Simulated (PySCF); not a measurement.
Here is a job for PySCF on the cation CH7Si2+, with one Si-H bond (atoms 1 and 4) stretched to twice its length. It is run as a restricted closed-shell singlet, with no check for a lower open-shell state.
```python
from pyscf import gto, scf, dft

mol = gto.M(
    atom='''
Si    1.622800    0.326181   -0.176232
C     0.090409   -0.652429   -0.483989
Si   -1.586038   -0.010797    0.389954
H     3.400848   -0.206774    2.069458
H     2.004163    1.466403   -0.998794
H    -0.132606   -0.691937   -1.553847
H     0.220634   -1.685346   -0.149059
H    -2.602477   -0.974977   -0.008188
H    -1.782920    1.334345   -0.141180
H    -1.275745   -0.008982    1.816285
''',
    basis='6-31g',
    charge=1,
    spin=0,
    verbose=4,
)

mf = dft.RKS(mol)
mf.xc = 'blyp'
mf.kernel()
```

### Question
What does this run give for the total energy, Mulliken (on the basis functions themselves) charges in atom order, HOMO-LUMO gap, nuclear repulsion energy?

### Answer

```yaml
total_energy: -620.7124 Eh
Mulliken (on the basis functions themselves) charges in atom order: Si1 0.73, C2 -0.85, Si3 0.54, H4 0.13, H5 0.01, H6 0.26, H7 0.27, H8 -0.01, H9 -0.04, H10 -0.04
HOMO-LUMO gap: 1.87 eV
nuclear_repulsion_energy: 136.2780 Eh
```
